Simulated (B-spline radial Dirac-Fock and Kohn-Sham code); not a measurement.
## What relativity does to the binding energies of At⁷⁺

System: the At⁷⁺ ion, configuration [Xe] 4f14 5d10.

Both columns are ΔSCF binding energies of the configuration average from an atomic code on a B-spline grid: non-relativistic Hartree-Fock with a point nucleus, and Dirac-Fock with a finite nucleus and the Coulomb interaction alone, averaged over the two j levels with weights 2j+1.

```tsv
shell	Hartree-Fock (eV)	Dirac-Fock (eV)	shift (eV)	shift (%)
1s	85790.2	96377.2	+10586.99	+12.34
2s	14782.3	17659.9	+2877.61	+19.47
2p	14235.5	15215.8	+980.34	+6.89
3s	3702.6	4432.7	+730.11	+19.72
3p	3440.6	3719.1	+278.51	+8.09
3d	2956.7	2933.0	-23.65	-0.80
4s	955.2	1146.3	+191.11	+20.01
4p	837.3	906.6	+69.32	+8.28
4d	620.3	612.6	-7.72	-1.24
4f	321.8	299.0	-22.86	-7.10
5s	253.6	294.7	+41.12	+16.21
5p	209.8	222.5	+12.72	+6.06
5d	134.3	131.8	-2.44	-1.82
```

Relativity binds 1s, 2s, 2p, 3s, 3p, 4s, 4p, 5s, 5p more strongly, among those listed most of all 4s in relative terms, and 3d, 4d, 4f, 5d more weakly, because the contracted s and p shells screen the nucleus better.

Values without a named source are computed, but for edge energies of neutral atoms, which are taken from tables.
